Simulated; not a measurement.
Reactions of ClFGeHI (`[F][GeH]([Cl])[I]`).

Calculated with an electronic-structure code (gas phase, PBE0-D4/def2-TZVP geometries, no zero-point term in ΔE). CCSD(T)/CBS is the MP2 limit (def2-TZVPP, def2-QZVPP) plus CCSD(T) − MP2 in def2-TZVPP, frozen cores. This one scheme is used for every species. def2 core potentials past Kr. For Br, Ge, I, Sn outer-core shells are correlated without core-valence functions, which leaves a few kJ/mol of doubt a bond. Scalar relativity is left out up to krypton. One conformer a species, not always the lowest.

Problem. Order these by ΔE at CCSD(T)/CBS, lowest first. (Estimate.)
A. `[F][GeH]([Cl])[I]` + `[CH3][Sn]([CH3])([CH3])[Br]` → `[F][GeH]([Cl])[Br]` + `[CH3][Sn]([CH3])([CH3])[I]`
B. `[F][GeH]([Cl])[I]` + `F[SiH2][SiH](Cl)Cl` → `F[SiH2][GeH]([F])[Cl]` + `Cl[SiH](Cl)I`
C. `[F][GeH]([Cl])[I]` + H–F → `[F][GeH]([F])[Cl]` + HI
D. `[F][GeH]([Cl])[I]` + `C=N` → `C=[N][GeH]([F])[Cl]` + HI

Solution. B (-0.16 eV), A (-0.06 eV), C (+0.20 eV), D (+0.64 eV).

Largest T1 diagnostic: 0.012, for `C=[N][GeH]([F])[Cl]`.

Wall times of runs on species here: PBE0-D4/def2-TZVP vibrational analysis (11 runs), 1.2 s to 4.2 min each. They ran on 2 to 4 threads of various AMD EPYC, Arm Neoverse and Intel Xeon processors (where recorded), plus one NVIDIA H100 GPU for 2 of the runs. Some shared hosts and GPUs; development build.
